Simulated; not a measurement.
A set of 12 reactions (hydrogenolysis), with CCSD(T)/CBS values in kJ/mol:

```
                                                                            reaction      ΔE
                           `[CH3][Al]([F])[CH2]O` + H₂ → `[CH3][Al]([CH3])[F]` + H₂O  -150.6
                                                         `OBC=S` + H₂ → `BO` + `C=S`    -1.8
                                 `C[S][Ga]([CH3])[F]` + H₂ → `[CH3][GaH][F]` + CH₃SH    72.7
                                               `Cc1ccncc1C` + H₂ → `Cc1cccnc1` + CH₄   -53.1
                                              `[F][GeH2][I]` + H₂ → `[F][GeH3]` + HI    66.6
`FC(F)(F)O[SiH](OC(F)(F)F)OC(F)(F)F` + H₂ → `FC(F)(F)O[SiH2]OC(F)(F)F` + `OC(F)(F)F`    77.8
                                     `C[Se][SiH](F)Cl` + H₂ → `C[SeH]` + `F[SiH2]Cl`    47.5
                                                     `FBC(F)Cl` + H₂ → `FCCl` + `BF`   -20.3
                                                         `C=NCF` + H₂ → `C=NC` + H–F   -84.6
                                              `CC[SiH](C)F` + H₂ → `CC[SiH2]F` + CH₄   -16.9
                                                      `IC1CCO1` + H₂ → `C1COC1` + HI   -40.6
                                                         `CCCCS` + H₂ → `CCCC` + H₂S   -67.3
```

Isolated molecules relaxed with PBE0-D4/def2-TZVP; ΔE leaves out vibrations. CBS: MP2 limit from def2 TZ/QZ plus the TZ coupled-cluster correction, frozen cores. This one scheme is used for every species. Functionals use def2-TZVPP. B3LYP here is the variant with VWN-RPA as its local correlation; programs differ in this. def2 core potentials past Kr. For Ga, Ge, I, Se outer-core shells are correlated without core-valence functions, which leaves a few kJ/mol of doubt a bond. Scalar relativity is left out up to krypton. Each species was taken in one conformer, which may not be the lowest.

(1) Give the mean, mean absolute and largest difference (level minus CCSD(T)/CBS, kJ/mol) for: PBE-D4, PBE0-D4, ωB97M-V, PBE, r2SCAN, B3LYP, HF/def2-TZVPP, MP2/def2-TZVPP, SCS-MP2/def2-TZVPP, CCSD/def2-TZVPP, CCSD(T)/def2-TZVPP, HF/def2-QZVPP, SCS-MP2/def2-QZVPP, HF/CBS(def2). (Best estimate.)

The largest T1 diagnostic in the set is 0.016, for `C=S` (customary mark 0.02).

CCSD(T)/CBS is a level of theory with its own doubt, and the functionals carry their triple-zeta basis error, so these figures describe this set and don't rank the functionals.

Results:

(1) Computed: 
| level | mean | mean absolute | largest |
| --- | --- | --- | --- |
| PBE-D4 | 5.1 | 6.8 | 14.3 |
| PBE0-D4 | 0.1 | 3.1 | -8.6 |
| ωB97M-V | -0.7 | 4.4 | 11.6 |
| PBE | -0.9 | 6.5 | -18.3 |
| r2SCAN | 3.1 | 4.0 | 16.8 |
| B3LYP | -8.8 | 11.8 | -18.9 |
| HF/def2-TZVPP | -21.0 | 22.1 | -41.8 |
| MP2/def2-TZVPP | 2.5 | 3.0 | 5.5 |
| SCS-MP2/def2-TZVPP | -2.6 | 3.4 | -7.9 |
| CCSD/def2-TZVPP | -7.6 | 7.7 | -16.9 |
| CCSD(T)/def2-TZVPP | -2.6 | 3.6 | -8.1 |
| HF/def2-QZVPP | -21.2 | 22.1 | -41.8 |
| SCS-MP2/def2-QZVPP | -1.4 | 1.6 | -5.2 |
| HF/CBS(def2) | -21.2 | 22.2 | -41.8 |

Wall-clock times of runs on species here (2 to 17 atoms): PBE-D4/def2-TZVPP single point (35 runs), 0.1 to 17 s each on 2 to 10 threads, plus one NVIDIA H100 GPU for 4 of the runs; B97M-V/def2-TZVPP single point (33 runs), 0.15 to 19 s each on 2 to 10 threads, plus one NVIDIA H100 GPU for 4 of the runs; wB97M-V/def2-TZVPP single point (35 runs), 0.15 to 24 s each on 2 to 10 threads, plus one NVIDIA H100 GPU for 4 of the runs; MP2/def2-QZVPP single point (21 runs), 3.5 to 45 s each on 2 to 10 threads, plus one NVIDIA H100 GPU for 5 of the runs; PBE0-D4/def2-TZVP relaxation (34 runs), 0.15 s to 2.2 min each on 2 to 10 threads, plus one NVIDIA H100 GPU for 5 of the runs; PBE0-D4/def2-TZVP vibrational analysis (31 runs), 0.15 s to 5.1 min each on 2 to 4 threads, plus one NVIDIA H100 GPU for 3 of the runs. They ran on various AMD EPYC, Arm Neoverse and Intel Xeon processors (where recorded). Some hosts and some GPUs were shared with other jobs. The program was a development build.
